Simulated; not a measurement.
`C[SiH2][SiH](C)F` + `N[SiH2]C=O` → `C[SiH](F)[SiH2]N` + `C[SiH2]C=O`  (redistribution)

Isolated molecules relaxed with PBE0-D4/def2-TZVP; ΔE leaves out vibrations. CCSD(T)/CBS is the MP2 limit (def2-TZVPP, def2-QZVPP) plus CCSD(T) − MP2 in def2-TZVPP, frozen cores. DFT in def2-TZVPP. Each species was taken in one conformer, which may not be the lowest.

`C[SiH2][SiH](C)F`:

Z-matrix (Å, degrees):
```
C
Si 1 1.876
H 1 1.092 2 110.9
H 1 1.092 2 110.5 3 120.1
H 1 1.092 2 110.7 3 -120.2
Si 2 2.346 1 112.0 3 -179.5
H 2 1.493 1 110.4 3 60.5
H 2 1.492 1 110.4 3 -57.7
F 6 1.614 2 108.2 1 55.5
C 6 1.861 2 113.4 1 176.0
H 6 1.492 2 110.5 1 -60.4
H 10 1.093 6 110.8 2 -178.1
H 10 1.092 6 111.3 2 -57.3
H 10 1.094 6 110.0 2 62.4
```

`N[SiH2]C=O`:

```xyz
9

N    -0.121    0.496    1.372
Si   -0.290    0.588   -0.315
C     0.326   -1.132   -0.912
O     0.789   -1.926   -0.129
H    -0.189    1.267    2.011
H     0.377   -0.296    1.748
H     0.533    1.627   -1.003
H    -1.692    0.784   -0.780
H     0.266   -1.408   -1.992
```

`C[SiH](F)[SiH2]N`:

Z-matrix (Å, degrees):
```
C
Si 1 1.864
H 1 1.093 2 110.8
H 1 1.092 2 111.6 3 -120.7
H 1 1.094 2 109.9 3 119.0
F 2 1.612 1 108.5 3 58.0
Si 2 2.349 1 111.9 3 178.5
H 2 1.489 1 109.4 3 -57.9
N 7 1.729 2 106.7 1 45.1
H 7 1.488 2 111.6 1 161.5
H 7 1.498 2 109.5 1 -80.6
H 9 1.008 7 119.5 2 -58.1
H 9 1.008 7 119.1 2 161.5
```

`C[SiH2]C=O`:

```xyz
10

C    -0.757   -1.230    0.005
Si    0.667   -0.072    0.302
C     0.219    1.683   -0.353
O    -0.845    1.921   -0.870
H    -0.984   -1.286   -1.061
H    -1.651   -0.871    0.520
H    -0.529   -2.236    0.365
H     1.910   -0.492   -0.404
H     0.999    0.078    1.747
H     0.969    2.505   -0.250
```

| level | ΔE (kcal/mol) | difference from CCSD(T)/CBS |
| --- | --- | --- |
| PBE-D4 | 2.0 | -0.1 |
| B97M-V | 2.4 | 0.3 |
| r2SCAN0-D4 | 2.4 | 0.3 |
| ωB97M-V | 2.2 | 0.1 |
| BLYP | 1.8 | -0.3 |
| MP2/def2-SVP | 2.6 | 0.5 |
| MP2/def2-TZVPP | 2.1 | 0.0 |
| CCSD(T)/def2-TZVPP | 2.0 | -0.1 |
| MP2/def2-QZVPP | 2.1 | 0.0 |
| SCS-MP2/def2-QZVPP | 1.9 | -0.2 |
| CCSD(T)/CBS | 2.1 | 0 |

Largest T1 diagnostic among the species: 0.014.

Leaving LDA and LC-ωPBE aside and taking each functional with its dispersion term where it has one, the values, not all of them listed here, spread over 0.6 kcal/mol, from BLYP-D4 to r2SCAN0-D4. LDA lies +0.7 kcal/mol from PBE without D4.

CCSD(T)/CBS has its own doubt, a few kJ/mol and more with outer-core shells, so smaller differences from it don't rank the levels.

Wall-clock times of runs on species here (9 to 14 atoms): BLYP-D4/def2-TZVPP single point (4 runs), 1.2 to 2.6 s each; PBE-D4/def2-TZVPP single point (4 runs), 1.6 to 3.3 s each; CCSD(T)/def2-SVP single point (4 runs), 2.8 to 6.5 s each; wB97M-V/def2-TZVPP single point (4 runs), 6.5 to 14 s each; PBE0-D4/def2-TZVP relaxation (4 runs), 13 to 53 s each; CCSD(T)/def2-TZVPP single point (4 runs), 71 s to 4.4 min each. They ran on 2 to 4 threads of various AMD EPYC and Arm Neoverse processors (where recorded). Some hosts were shared, and the program was a development build.
